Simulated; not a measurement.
The nuclear charge of the seaborgium ion Sg+ is varied continuously with 105 electrons held in [Rn] 5f14 6d3 7s2. All-electron calculation, scalar-relativistic Kohn-Sham, r2SCAN, spin-polarised, spherical densities, finite nucleus; open shells are filled with parallel spins first (spin-orbit coupling, left out, can overturn this in heavy ions); meta-GGA in the generalised Kohn-Sham scheme; Fermi nuclear charge, rms radius 5.97 fm (estimated from 0.836 A^(1/3) + 0.57 fm). Program: a radial shooting solver on a logarithmic mesh with Libxc functionals. By the Hellmann-Feynman theorem dE/dZ = E(electron-nucleus)/Z, the electronic potential at the nucleus (averaged over a nucleus of fixed radius). The scalar-relativistic energy here is not variational (the density holds large components alone), so the two differ by a part that grows with Z.

Z = 105.5: E (hartree) -39953.8058; E(electron-nucleus)/Z (hartree) -988.609; HOMO 6d; e(HOMO) (eV) -7.945; <r> HOMO (bohr) 2.269
Z = 106: E (hartree) -40459.2201; E(electron-nucleus)/Z (hartree) -997.623; HOMO 6d; e(HOMO) (eV) -12.862; <r> HOMO (bohr) 2.122
Z = 106.5: E (hartree) -40969.3456; E(electron-nucleus)/Z (hartree) -1006.71; HOMO 7s; e(HOMO) (eV) -17.861; <r> HOMO (bohr) 2.733
Z = 107: E (hartree) -41484.2249; E(electron-nucleus)/Z (hartree) -1015.88; HOMO 7s; e(HOMO) (eV) -22.745; <r> HOMO (bohr) 2.605

The central difference of E at Z = 106 is -1015.540 hartree, to compare with the third column; the second derivative is -18.8 hartree.

Run times: 4 timed runs behind this took 0.34 to 0.38 s of wall time each, on one thread (processor not recorded).
